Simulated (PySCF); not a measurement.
Cartesian coordinates in Å; atom numbers follow the order of the lines, from 1:
```xyz
9

Cu    0.022   -0.001   -2.084
C     0.019   -0.006   -0.235
N     0.016   -0.009    0.928
C     0.010   -0.014    2.335
H    -1.026   -0.037    2.702
H     0.506    0.892    2.712
H     0.545   -0.900    2.706
C     0.022    0.002   -3.962
N     0.020    0.003   -5.127
```

PySCF 2.14.0 with density-fitted response routines calculation with PBE0-D3(BJ)/def2-SVP structure and B3LYP/pcSseg-1 (pcSseg-2 on Cu) with gauge-including orbitals; no solvent, relativity neglected, a single conformation, averaged over atoms made equivalent by symmetry, fast rotation or ring inversion.

References, each an isolated molecule treated in the same way: ¹³C (σ = 179.24 ppm), ¹H (σ = 31.38 ppm) against TMS; ¹⁵N (σ = 263.54 ppm) vs NH3.

```tsv
atoms	nucleus	count	δ (ppm)
N3	¹⁵N	1	170.4
N9	¹⁵N	1	356.8
C2	¹³C	1	?
H5/H6/H7	¹H	3	3.32
C4	¹³C	1	?
C8	¹³C	1	135.4
```

Task: Fill in the missing shifts.

Result: 
- C2: 146.4 ppm, carbon bonded to Cu, N
- C4: 26.2 ppm, carbon bonded to N, 3 H

Shifts are as computed, not scaled to solution data. Of 1309 compounds with measured shifts, 239 miss one by over three times the rms of a fit or turn the order of signals round; such compounds aren't used in these exercises. Experimental scales use liquid or dissolved standards, which lie at an offset from isolated NH3 (liquid NH3: subtract about 20 ppm). Unscaled 15N shifts of sp2 nitrogen come out 20 to 40 ppm too high even then.

The B3LYP/pcSseg-1 Cu:pcSseg-2 NMR shielding run behind this (9 atoms in its input) took 33 s of wall time on one thread of Arm Neoverse N1, with a peak memory of 0.98 GiB. The host was shared, so the time is rough.
